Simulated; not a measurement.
cis-[V(NH3)2(ox)2]- (C4H6N2O8V⁻), relaxed as a singlet with RKS PBE-D4/def2-SVP, starting from the PBE-D4/def2-SVP geometry of the charge -1 triplet. Force threshold 0.03 eV/Å.

The restricted singlet is unstable towards broken spin symmetry in Hartree–Fock (as tested in another run); at PBE-D4/def2-SVP this wasn't settled. The highest occupied level of the charge -1 singlet lies above zero (up to 1.11 eV). The electron is either unbound and held by the finite basis, or the level is raised by self-interaction error. An occupied level lies above an empty one. The name describes the triplet; other states may take another shape. At PBE-D4/def2-SVP a triplet of charge -1 lies 1.12 eV below the restricted singlet, each at its own geometry.

Start:

Cartesian coordinates in Å:
```
V -0.134 -0.010 0.054
N 1.566 1.348 0.321
H 2.020 0.893 1.129
H 1.130 2.220 0.652
H 2.262 1.578 -0.398
N 1.075 -1.160 -1.366
H 0.643 -2.095 -1.352
H 2.095 -1.266 -1.330
H 0.793 -0.693 -2.243
O -1.133 1.521 0.703
C -1.788 2.273 -0.172
O -2.516 3.214 0.103
C -1.498 1.827 -1.658
O -1.935 2.448 -2.618
O -0.746 0.750 -1.696
O 0.711 -0.754 1.710
C 0.271 -1.915 2.143
O 0.685 -2.536 3.114
C -0.895 -2.464 1.234
O -1.492 -3.500 1.483
O -1.112 -1.680 0.187
```

```json
{"step": "1", "energy (eV)": "-49246.5719", "largest force component (eV/Å)": "0.495", "SCF passes": "51"}
{"step": "2", "energy (eV)": "-49246.6581", "largest force component (eV/Å)": "0.305", "SCF passes": "43"}
{"step": "3", "energy (eV)": "-49246.6852", "largest force component (eV/Å)": "0.304", "SCF passes": "45"}
{"step": "4", "energy (eV)": "-49246.6966", "largest force component (eV/Å)": "0.107", "SCF passes": "33"}
{"step": "5", "energy (eV)": "-49246.7033", "largest force component (eV/Å)": "0.059", "SCF passes": "28"}
{"step": "6", "energy (eV)": "-49246.7098", "largest force component (eV/Å)": "0.095", "SCF passes": "32"}
{"step": "7", "energy (eV)": "-49246.7120", "largest force component (eV/Å)": "0.123", "SCF passes": "28"}
{"step": "8", "energy (eV)": "-49246.7136", "largest force component (eV/Å)": "0.043", "SCF passes": "28"}
{"step": "9", "energy (eV)": "-49246.7141", "largest force component (eV/Å)": "0.017", "SCF passes": "30"}
```

Force components are those of the run's own axes.

End:

```xyz
21

V    -0.203   -0.014    0.081
N     1.398    1.421    0.366
H     1.879    1.014    1.182
H     0.969    2.316    0.656
H     2.092    1.632   -0.363
N     0.932   -1.256   -1.288
H     0.535   -2.210   -1.250
H     1.956   -1.345   -1.239
H     0.673   -0.833   -2.192
O    -1.316    1.442    0.631
C    -1.765    2.337   -0.227
O    -2.430    3.339    0.017
C    -1.318    1.933   -1.679
O    -1.569    2.599   -2.671
O    -0.644    0.789   -1.668
O     0.769   -0.780    1.619
C     0.430   -1.996    2.030
O     1.007   -2.639    2.892
C    -0.833   -2.522    1.255
O    -1.357   -3.607    1.482
O    -1.204   -1.620    0.366
```

By distances, no bond broke or formed. The bond that changes most is V1–O15, from 2.00 to 1.97 Å (atoms count from 1).

No frequencies were taken in this run, so the end may be a saddle point.

It took 45 s on 2 threads of AMD EPYC 7R13 on a shared host and a share (18 GiB) of an NVIDIA H100 80GB HBM3.
